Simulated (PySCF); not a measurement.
NMR parameters of B(OMe2)F3

B(OMe2)F3, C2H6BF3O, point group Cs.

Geometry:
```
atom   x (Å)   y (Å)   z (Å)
  B1   0.266  -0.297  -1.525
  O2   0.175  -0.309   0.165
  C3  -1.135  -0.504   0.687
  C4   0.920   0.719   0.811
  H5  -1.579  -1.324   0.114
  H6  -1.734   0.412   0.566
  H7  -1.058  -0.777   1.749
  H8   0.409   1.688   0.699
  H9   1.033   0.462   1.873
 H10   1.898   0.749   0.320
 F11   1.601  -0.259  -1.738
 F12  -0.405   0.838  -1.849
 F13  -0.360  -1.450  -1.851
```

GIAO calculations in PySCF 2.14 on the PBE0-D3(BJ)/def2-SVP structure: isolated species, non-relativistic, equivalent atoms averaged; basis pcSseg-1.

(1) Give the isotropic shieldings (ppm) with B3LYP, PBE0.

(2) And the chemical shifts, against references computed in the same way?

(3) Which part of the shielding of F11/F12/F13 depends on the functional?

(4) What couplings does B3LYP/pcJ-1 (spin–dipole term only in couplings to heteroatoms) give?

Answers

(1) 
```json
{"atoms": "F11/F12/F13", "environment": "fluorine bonded to B", "B3LYP": "341.3", "PBE0": "343.2"}
{"atoms": "O2", "environment": "oxygen bonded to 2 C, B", "B3LYP": "288.3", "PBE0": "295.3"}
{"atoms": "C3/C4", "environment": "carbon bonded to O, 3 H", "B3LYP": "118.2", "PBE0": "124.1"}
{"atoms": "B1", "environment": "boron bonded to 3 F, O", "B3LYP": "97.6", "PBE0": "100.5"}
{"atoms": "H5/H6/H7/H8/H9/H10", "environment": "hydrogen on a carbon bonded to O", "B3LYP": "27.82", "PBE0": "27.72"}
{"atoms": "HOMO–LUMO gap (eV)", "environment": "–", "B3LYP": "9.93", "PBE0": "10.53"}
```

(2) 
| atoms | nucleus, reference | B3LYP | PBE0 |
| --- | --- | --- | --- |
| F11/F12/F13 | 19F, CFCl3 | -169.4 | -165.9 |
| O2 | 17O, H2O | 45.7 | 39.3 |
| C3/C4 | 13C, TMS | 61.0 | 60.3 |
| B1 | 11B, BF3·OEt2 | 0.2 | 0.3 |
| H5/H6/H7/H8/H9/H10 | 1H, TMS | 3.56 | 3.55 |

(3) Diamagnetic: B3LYP 471, PBE0 470 ppm; paramagnetic: B3LYP -130, PBE0 -127 ppm.

(4) 1J(C3,H5) = 154.4, 1J(B1,F11) = -53.1, 1J(O2,C3) = 16.8, 2J(F11,F12) = -40.5, 2J(O2,F11) = -21.7, 2J(H5,H6) = -11.2, 2J(O2,H5) = -4.8, 3J(C3,H8) = 4.5, 3J(C3,F11) = 3.0 Hz (averaged over equivalent pairs; isotopes 13C, 1H, 11B, 19F, 17O).

Unscaled 19F shifts against computed CFCl3 carry errors that often reach 10 to 50 ppm. Experimental scales use liquid or dissolved standards, which lie at an offset from isolated H2O (liquid H2O: subtract about 36 ppm).

Wall time of the runs with 13 atoms in the input: B3LYP/pcSseg-1 NMR shielding, 38 s; PBE0/pcSseg-1 NMR shielding, 57 s; B3LYP/pcJ-1 indirect spin-spin coupling, 1.9 min. They ran on one thread of Intel Xeon at 2.5 GHz. This isn't a like-for-like benchmark. The hosts were shared with other jobs, which can slow a run.
